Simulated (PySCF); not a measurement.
PySCF input file for 2-(disilanyl)ethanol (C₂H₁₀OSi₂), SMILES C([SiH2][SiH3])CO, PBE/def2-TZVP. The structure is a stationary point at B3LYP-D3(BJ)/def2-SVP. Other conformers were not sampled.

```python
import numpy as np
from pyscf import gto, scf, dft, lo
from pyscf.data import radii
from pyscf.prop.polarizability import rks as pol

mol = gto.M(
    atom='''
    O    -2.98722813   -0.78757055   -0.08837148
    C    -1.77393607   -0.09037831   -0.27271046
    C    -0.88186306   -0.09312359    0.96896047
    Si    0.81015203    0.74327511    0.74289697
    Si    2.01647594   -0.26051559   -1.01015058
    H    -3.46950657   -0.35933842    0.63124934
    H    -1.26191773   -0.59788629   -1.10716127
    H    -1.95116062    0.95409252   -0.60460850
    H    -1.39697501    0.41874542    1.80343045
    H    -0.71694822   -1.13477945    1.29438498
    H     0.62795489    2.19692593    0.44111280
    H     1.58954581    0.63180869    2.01260078
    H     2.12188615   -1.73312322   -0.77912213
    H     1.32289377   -0.04118238   -2.31504445
    H     3.39405584    0.30767945   -1.10581943
    ''',
    basis='def2-TZVP',
    charge=0,
    spin=0,
    max_memory=1600,
    verbose=4,
)
mf = dft.RKS(mol, xc='pbe').density_fit(auxbasis='def2-universal-jkfit')
mf.grids.level = 3
mf.conv_tol = 1e-10
mf.max_cycle = 100
mf.kernel()
mf.analyze()

# [left out here: the lines that compute and print the populations, bond orders and multipoles]
```

It prints:

```
[...]
MO #192 energy= 3.52251693989479   occ= 0
MO #193 energy= 3.67275756499255   occ= 0
MO #194 energy= 3.71158540568954   occ= 0
MO #195 energy= 3.78393951606677   occ= 0
MO #196 energy= 3.82018841075248   occ= 0
MO #197 energy= 3.85691006814306   occ= 0
MO #198 energy= 3.9712608486312    occ= 0
MO #199 energy= 4.09133008456878   occ= 0
MO #200 energy= 4.13157673490654   occ= 0
MO #201 energy= 4.33766629648489   occ= 0
MO #202 energy= 4.39849330564384   occ= 0
MO #203 energy= 4.510501890588     occ= 0
MO #204 energy= 4.65724670989108   occ= 0
MO #205 energy= 5.13701831677824   occ= 0
MO #206 energy= 5.22335741787429   occ= 0
MO #207 energy= 5.33712374610251   occ= 0
MO #208 energy= 5.61143902036972   occ= 0
MO #209 energy= 5.64914769649373   occ= 0
MO #210 energy= 5.78927187069601   occ= 0
MO #211 energy= 6.02647504982788   occ= 0
MO #212 energy= 6.05139445643941   occ= 0
MO #213 energy= 6.07087881058171   occ= 0
MO #214 energy= 6.11480649997673   occ= 0
MO #215 energy= 6.13951311525163   occ= 0
MO #216 energy= 6.24957303752657   occ= 0
MO #217 energy= 6.3084488786837    occ= 0
MO #218 energy= 6.36852911546178   occ= 0
MO #219 energy= 6.5407970002478    occ= 0
MO #220 energy= 6.63170916418324   occ= 0
MO #221 energy= 6.82641384315557   occ= 0
MO #222 energy= 6.99947830642481   occ= 0
MO #223 energy= 10.4340049383607   occ= 0
MO #224 energy= 10.8489634676004   occ= 0
MO #225 energy= 22.013576705952    occ= 0
MO #226 energy= 22.1393038347791   occ= 0
MO #227 energy= 43.3642821573317   occ= 0
 ** Mulliken pop on meta-lowdin orthogonal AOs  **
 ** Mulliken pop  **
pop of  0 O 1s            1.99993
pop of  0 O 2s            1.64274
pop of  0 O 3s            0.00547
pop of  0 O 4s            0.00068
pop of  0 O 5s            0.00004
pop of  0 O 2px           1.42814
pop of  0 O 2py           1.73750
pop of  0 O 2pz           1.67292
pop of  0 O 3px           0.00627
pop of  0 O 3py           0.00499
pop of  0 O 3pz           0.00602
pop of  0 O 4px           0.00006
pop of  0 O 4py           0.00016
pop of  0 O 4pz           0.00017
pop of  0 O 3dxy          0.00254
pop of  0 O 3dyz          0.00357
pop of  0 O 3dz^2         0.00181
pop of  0 O 3dxz          0.00151
pop of  0 O 3dx2-y2       0.00142
pop of  0 O 4dxy          0.00013
pop of  0 O 4dyz          0.00026
pop of  0 O 4dz^2         0.00008
pop of  0 O 4dxz          0.00008
pop of  0 O 4dx2-y2       0.00008
pop of  0 O 4f-3          0.00016
pop of  0 O 4f-2          0.00023
pop of  0 O 4f-1          0.00009
pop of  0 O 4f+0          0.00005
pop of  0 O 4f+1          0.00031
pop of  0 O 4f+2          0.00008
pop of  0 O 4f+3          0.00003
pop of  1 C 1s            1.99986
pop of  1 C 2s            0.99335
pop of  1 C 3s            0.00332
pop of  1 C 4s            0.00048
pop of  1 C 5s            0.00004
pop of  1 C 2px           0.86083
pop of  1 C 2py           1.05442
pop of  1 C 2pz           1.05665
pop of  1 C 3px           0.00500
pop of  1 C 3py           0.00496
pop of  1 C 3pz           0.00322
pop of  1 C 4px           0.00071
pop of  1 C 4py           0.00030
pop of  1 C 4pz           0.00041
pop of  1 C 3dxy          0.00217
pop of  1 C 3dyz          0.00105
pop of  1 C 3dz^2         0.00117
pop of  1 C 3dxz          0.00270
pop of  1 C 3dx2-y2       0.00247
pop of  1 C 4dxy          0.00035
pop of  1 C 4dyz          0.00020
pop of  1 C 4dz^2         0.00029
pop of  1 C 4dxz          0.00012
pop of  1 C 4dx2-y2       0.00012
pop of  1 C 4f-3          0.00050
pop of  1 C 4f-2          0.00024
pop of  1 C 4f-1          0.00013
pop of  1 C 4f+0          0.00007
pop of  1 C 4f+1          0.00056
pop of  1 C 4f+2          0.00034
pop of  1 C 4f+3          0.00007
pop of  2 C 1s            1.99985
pop of  2 C 2s            1.06777
pop of  2 C 3s            0.00146
pop of  2 C 4s            0.00175
pop of  2 C 5s            0.00013
pop of  2 C 2px           1.13960
pop of  2 C 2py           1.14065
pop of  2 C 2pz           1.07168
pop of  2 C 3px           0.00231
pop of  2 C 3py           0.00158
pop of  2 C 3pz           0.00209
pop of  2 C 4px           0.00038
pop of  2 C 4py           0.00062
pop of  2 C 4pz           0.00051
pop of  2 C 3dxy          0.00083
pop of  2 C 3dyz          0.00074
pop of  2 C 3dz^2         0.00084
pop of  2 C 3dxz          0.00046
pop of  2 C 3dx2-y2       0.00049
pop of  2 C 4dxy          0.00031
pop of  2 C 4dyz          0.00019
pop of  2 C 4dz^2         0.00020
pop of  2 C 4dxz          0.00034
pop of  2 C 4dx2-y2       0.00037
pop of  2 C 4f-3          0.00053
pop of  2 C 4f-2          0.00026
pop of  2 C 4f-1          0.00015
pop of  2 C 4f+0          0.00009
pop of  2 C 4f+1          0.00063
pop of  2 C 4f+2          0.00029
pop of  2 C 4f+3          0.00008
pop of  3 Si 1s           1.99998
pop of  3 Si 2s           1.99956
pop of  3 Si 3s           1.10915
pop of  3 Si 4s           0.00238
pop of  3 Si 5s           0.00025
pop of  3 Si 2px          1.99978
pop of  3 Si 2py          1.99978
pop of  3 Si 2pz          1.99978
pop of  3 Si 3px          0.77577
pop of  3 Si 3py          0.84639
pop of  3 Si 3pz          0.88055
pop of  3 Si 4px          0.00586
pop of  3 Si 4py          0.00620
pop of  3 Si 4pz          0.00583
pop of  3 Si 5px          0.00068
pop of  3 Si 5py          0.00043
pop of  3 Si 5pz          0.00029
pop of  3 Si 6px          0.00010
pop of  3 Si 6py          0.00008
pop of  3 Si 6pz          0.00006
pop of  3 Si 3dxy         0.00374
pop of  3 Si 3dyz         0.00388
pop of  3 Si 3dz^2        0.00389
pop of  3 Si 3dxz         0.00590
pop of  3 Si 3dx2-y2      0.00506
pop of  3 Si 4dxy         0.00071
pop of  3 Si 4dyz         0.00036
pop of  3 Si 4dz^2        0.00149
pop of  3 Si 4dxz         0.00221
pop of  3 Si 4dx2-y2      0.00213
pop of  3 Si 4f-3         0.00069
pop of  3 Si 4f-2         0.00026
pop of  3 Si 4f-1         0.00026
pop of  3 Si 4f+0         0.00010
pop of  3 Si 4f+1         0.00092
pop of  3 Si 4f+2         0.00020
pop of  3 Si 4f+3         0.00004
pop of  4 Si 1s           1.99998
pop of  4 Si 2s           1.99955
pop of  4 Si 3s           1.13971
pop of  4 Si 4s           0.00277
pop of  4 Si 5s           0.00023
pop of  4 Si 2px          1.99978
pop of  4 Si 2py          1.99978
pop of  4 Si 2pz          1.99978
pop of  4 Si 3px          0.88475
pop of  4 Si 3py          0.87616
pop of  4 Si 3pz          0.89523
pop of  4 Si 4px          0.00612
pop of  4 Si 4py          0.00721
pop of  4 Si 4pz          0.00712
pop of  4 Si 5px          0.00041
pop of  4 Si 5py          0.00034
pop of  4 Si 5pz          0.00024
pop of  4 Si 6px          0.00007
pop of  4 Si 6py          0.00007
pop of  4 Si 6pz          0.00006
pop of  4 Si 3dxy         0.00348
pop of  4 Si 3dyz         0.00313
pop of  4 Si 3dz^2        0.00376
pop of  4 Si 3dxz         0.00553
pop of  4 Si 3dx2-y2      0.00507
pop of  4 Si 4dxy         0.00064
pop of  4 Si 4dyz         0.00030
pop of  4 Si 4dz^2        0.00202
pop of  4 Si 4dxz         0.00086
pop of  4 Si 4dx2-y2      0.00199
pop of  4 Si 4f-3         0.00073
pop of  4 Si 4f-2         0.00015
pop of  4 Si 4f-1         0.00037
pop of  4 Si 4f+0         0.00011
pop of  4 Si 4f+1         0.00097
pop of  4 Si 4f+2         0.00015
pop of  4 Si 4f+3         0.00004
pop of  5 H 1s            0.65282
pop of  5 H 2s            0.00705
pop of  5 H 3s            0.00598
pop of  5 H 2px           0.00100
pop of  5 H 2py           0.00152
pop of  5 H 2pz           0.00140
pop of  6 H 1s            0.87468
pop of  6 H 2s            0.00432
pop of  6 H 3s            0.00264
pop of  6 H 2px           0.00019
pop of  6 H 2py           0.00026
pop of  6 H 2pz           0.00052
pop of  7 H 1s            0.90150
pop of  7 H 2s            0.00391
pop of  7 H 3s            0.00261
pop of  7 H 2px           0.00039
pop of  7 H 2py           0.00062
pop of  7 H 2pz           0.00017
pop of  8 H 1s            0.87661
pop of  8 H 2s            0.00381
pop of  8 H 3s            0.00232
pop of  8 H 2px           0.00021
pop of  8 H 2py           0.00018
pop of  8 H 2pz           0.00038
pop of  9 H 1s            0.86440
pop of  9 H 2s            0.00460
pop of  9 H 3s            0.00254
pop of  9 H 2px           0.00012
pop of  9 H 2py           0.00051
pop of  9 H 2pz           0.00010
pop of  10 H 1s           1.06861
pop of  10 H 2s           0.00287
pop of  10 H 3s           0.00053
pop of  10 H 2px          0.00009
pop of  10 H 2py          0.00268
pop of  10 H 2pz          0.00013
pop of  11 H 1s           1.06098
pop of  11 H 2s           0.00301
pop of  11 H 3s           0.00042
pop of  11 H 2px          0.00077
pop of  11 H 2py          0.00004
pop of  11 H 2pz          0.00204
pop of  12 H 1s           1.05363
pop of  12 H 2s           0.00305
pop of  12 H 3s           0.00045
pop of  12 H 2px          0.00002
pop of  12 H 2py          0.00284
pop of  12 H 2pz          0.00007
pop of  13 H 1s           1.05419
pop of  13 H 2s           0.00286
pop of  13 H 3s           0.00045
pop of  13 H 2px          0.00061
pop of  13 H 2py          0.00007
pop of  13 H 2pz          0.00226
pop of  14 H 1s           1.04924
pop of  14 H 2s           0.00318
pop of  14 H 3s           0.00039
pop of  14 H 2px          0.00246
pop of  14 H 2py          0.00042
pop of  14 H 2pz          0.00003
 [note: PySCF takes these on meta-Lowdin orbitals]
 ** Mulliken atomic charges  **
charge of    0O =     -0.51754
charge of    1C =      0.00391
charge of    2C =     -0.43717
charge of    3Si =      0.33522
charge of    4Si =      0.15135
charge of    5H =      0.33024
charge of    6H =      0.11739
charge of    7H =      0.09080
charge of    8H =      0.11648
charge of    9H =      0.12773
charge of   10H =     -0.07491
charge of   11H =     -0.06727
charge of   12H =     -0.06007
charge of   13H =     -0.06045
charge of   14H =     -0.05571
Dipole moment(X, Y, Z, Debye): -0.30714,  0.92271,  1.17954
Mulliken charges [-0.3963 -0.0622 -0.3031  0.0959  0.0051  0.2866  0.1163  0.0962  0.1074
  0.1278 -0.02   -0.0169 -0.0125 -0.0117 -0.0127] spin [0. 0. 0. 0. 0. 0. 0. 0. 0. 0. 0. 0. 0. 0. 0.]
lowdin charges [-0.0204 -0.3988 -0.4141  0.1489  0.093   0.1676  0.1321  0.1185  0.1421
  0.1482 -0.02   -0.0176 -0.0263 -0.0269 -0.0262] spin [0. 0. 0. 0. 0. 0. 0. 0. 0. 0. 0. 0. 0. 0. 0.]
meta_lowdin charges [-0.5175  0.0039 -0.4372  0.3352  0.1513  0.3302  0.1174  0.0908  0.1165
  0.1277 -0.0749 -0.0673 -0.0601 -0.0604 -0.0557] spin [0. 0. 0. 0. 0. 0. 0. 0. 0. 0. 0. 0. 0. 0. 0.]
IAO charges [-0.5414 -0.0482 -0.5443  0.4316  0.2336  0.3495  0.1468  0.1179  0.1446
  0.1575 -0.1    -0.0915 -0.0871 -0.0876 -0.0815] spin [0. 0. 0. 0. 0. 0. 0. 0. 0. 0. 0. 0. 0. 0. 0.]
bond order O1-C2: Mayer 1.050, Wiberg (Lowdin) 1.616
bond order O1-C3: Mayer 0.023, Wiberg (Lowdin) 0.129
bond order C2-C3: Mayer 1.005, Wiberg (Lowdin) 1.289
bond order C2-Si4: Mayer 0.038, Wiberg (Lowdin) 0.165
bond order C3-Si4: Mayer 0.976, Wiberg (Lowdin) 1.152
bond order Si4-Si5: Mayer 0.973, Wiberg (Lowdin) 1.156
bond order O1-H6: Mayer 0.900, Wiberg (Lowdin) 1.021
bond order C2-H6: Mayer 0.013, Wiberg (Lowdin) 0.102
bond order C2-H7: Mayer 0.941, Wiberg (Lowdin) 0.867
bond order C2-H8: Mayer 0.950, Wiberg (Lowdin) 0.874
bond order C3-H9: Mayer 0.928, Wiberg (Lowdin) 0.837
bond order C3-H10: Mayer 0.928, Wiberg (Lowdin) 0.838
bond order Si4-H11: Mayer 0.927, Wiberg (Lowdin) 0.917
bond order Si4-H12: Mayer 0.932, Wiberg (Lowdin) 0.915
bond order Si5-H13: Mayer 0.936, Wiberg (Lowdin) 0.959
bond order Si5-H14: Mayer 0.936, Wiberg (Lowdin) 0.958
bond order Si5-H15: Mayer 0.942, Wiberg (Lowdin) 0.960
dipole / D [-0.3071  0.9227  1.1795] traceless quadrupole (Buckingham) / D A [[-0.3501 -6.1522 -6.0416]
 [-6.1522 -1.5571 -1.0641]
 [-6.0416 -1.0641  1.9073]]
ESP charges [-0.6259  0.2289 -0.2546  0.1661  0.0324  0.3951  0.0854 -0.0017  0.0791
  0.0974 -0.0604 -0.0584 -0.0183 -0.043  -0.0221]
Isotropic polarizability 90.9908716004
Polarizability anisotropy 20.1926684554
 [note: both in bohr³. PySCF forms this anisotropy from the diagonal elements only, so it depends on the orientation; the off-diagonal elements here (xy 1.06, xz -8.04, yz 5.56) make the rotation-invariant anisotropy larger]
```

Self-consistency was reached.

Cost: around 2.6 core-minutes (rough).
